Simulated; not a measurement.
Consider the substitution at a C–Si bond: `C[SiH2]C(F)Br` + `C[NH][GeH3]` → `C[N](C)[GeH3]` + `FC([SiH3])Br`.

Isolated molecules relaxed with PBE0-D4/def2-TZVP; ΔE leaves out vibrations. CCSD(T)/CBS adds triple-zeta CCSD(T) − MP2 to the extrapolated MP2 energy (def2 sets, frozen cores). DFT in def2-TZVPP. For Br, Ge outer-core shells are correlated without core-valence functions, which leaves a few kJ/mol of doubt a bond. Scalar relativity is left out up to krypton. One conformer a species, not always the lowest.

```tsv
level	ΔE (kcal/mol)
r2SCAN-D4	18.6
SCS-MP2/def2-TZVPP	17.0
```

Question: What does CCSD(T)/CBS give? (An estimate is asked.)

Answer: Computed: +17.9 kcal/mol. The listed levels differ from it by 0.7, -0.9 kcal/mol.

Largest T1 diagnostic among the species: 0.011.

CCSD(T)/CBS has its own doubt, a few kJ/mol and more with outer-core shells, so smaller differences from it don't rank the levels.

Wall times of runs on species here: PBE0-D4/def2-TZVP vibrational analysis (2 runs), 2.8 to 3.4 min each. They ran on 2 to 4 threads of Arm Neoverse V1 (where recorded). Some shared hosts; development build.
